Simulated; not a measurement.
`CO[SiH2]CS` + CH₃OH → `CO[SiH2]OC` + CH₃SH  (ligand exchange at the Si–C bond)

Gas-phase electronic energies from the program, PBE0-D4/def2-TZVP geometries. CBS: MP2 limit from def2 TZ/QZ plus the TZ coupled-cluster correction, frozen cores. This one scheme is used for every species. Functionals use def2-TZVPP. HSE06 is defined as in plane-wave codes. Each species was taken in one conformer, which may not be the lowest.

`CO[SiH2]CS`:

Cartesian coordinates in Å:
```
C 2.034 -0.811 0.112
O 0.634 -0.672 0.054
Si -0.150 0.720 0.442
C -1.947 0.429 0.036
S -2.162 -0.065 -1.695
H 2.537 -0.072 -0.522
H 2.295 -1.809 -0.245
H 2.405 -0.703 1.138
H 0.390 1.860 -0.349
H 0.024 1.019 1.894
H -2.405 -0.300 0.709
H -2.491 1.370 0.152
H -1.165 -0.964 -1.727
```

CH₃OH:

Cartesian coordinates in Å:
```
C -0.270 -0.166 0.163
O 0.919 0.583 0.060
H -0.488 -0.275 1.225
H -0.170 -1.169 -0.269
H -1.123 0.336 -0.310
H 1.132 0.691 -0.869
```

`CO[SiH2]OC`:

Z-matrix (Å, degrees):
```
C
O 1 1.410
H 1 1.095 2 111.2
H 1 1.096 2 111.6 3 121.2
H 1 1.091 2 108.4 3 -119.3
Si 2 1.636 1 123.5 3 -75.6
O 6 1.636 2 113.5 1 66.6
H 6 1.482 2 110.4 1 -50.3
H 6 1.483 2 104.4 1 -173.1
C 7 1.410 6 123.5 2 66.6
H 10 1.095 7 111.2 6 -75.6
H 10 1.091 7 108.4 6 165.1
H 10 1.096 7 111.7 6 45.6
```

CH₃SH:

Z-matrix (Å, degrees):
```
C
S 1 1.806
H 1 1.089 2 111.5
H 1 1.089 2 111.5 3 -123.8
H 1 1.090 2 106.2 3 118.1
H 2 1.342 1 97.1 3 61.9
```

Question: Is it downhill or uphill in electronic energy at CCSD(T)/CBS, and by how much? (Best estimate.)

Answer: Computed: Downhill: ΔE = -109.1 kJ/mol.

Question: What do these levels give: HSE06-D4, PBE0, r2SCAN0, SCS-MP2/def2-TZVPP, CCSD(T)/def2-TZVPP, HF/CBS(def2)? (Estimate.)

Answer: the program gave: HSE06-D4 -101.6, PBE0 -103.9, r2SCAN0 -110.8, SCS-MP2/def2-TZVPP -114.8, CCSD(T)/def2-TZVPP -110.5, HF/CBS(def2) -130.3 kJ/mol.

Question: What do rigid-rotor, harmonic-oscillator terms from PBE0-D4/def2-TZVP frequencies (298.15 K, 1 bar) make of the CCSD(T)/CBS value? (Estimate.)

Answer: Computed: ΔZPE = +1.5 kJ/mol, ΔH = -107.7 kJ/mol, ΔS = 3 J/(mol·K), ΔG = -108.7 kJ/mol.

Largest T1 diagnostic among the species: 0.011.

The D4 term adds +4.1 kJ/mol with B3LYP and +2.2 kJ/mol with PBE0; it sums over pairs of atoms, weighted by their polarisabilities, and B3LYP, whose exchange is more repulsive, gets the larger term. In def2-TZVPP, CCSD(T) changes the Hartree–Fock value by +18.3 kJ/mol (the triples alone add +2.4 kJ/mol) and MP2 changes it by +17.9 kJ/mol.

B3LYP here is the variant with VWN-RPA as its local correlation; programs differ in this.

Wall times of runs on species here (6 to 13 atoms): PBE0-D4/def2-TZVPP single point (4 runs), 0.35 to 3.9 s each; PBE0-D4/def2-TZVP relaxation (4 runs), 2.7 to 53 s each; CCSD(T)/def2-TZVPP single point (4 runs), 1.4 s to 4 min each; PBE0-D4/def2-TZVP vibrational analysis (4 runs), 7.5 s to 3.5 min each. They ran on 2 to 4 threads of Intel Xeon 6975P-C or Intel Xeon Platinum 8259CL (where recorded). Some hosts were shared, and the program was a development build.
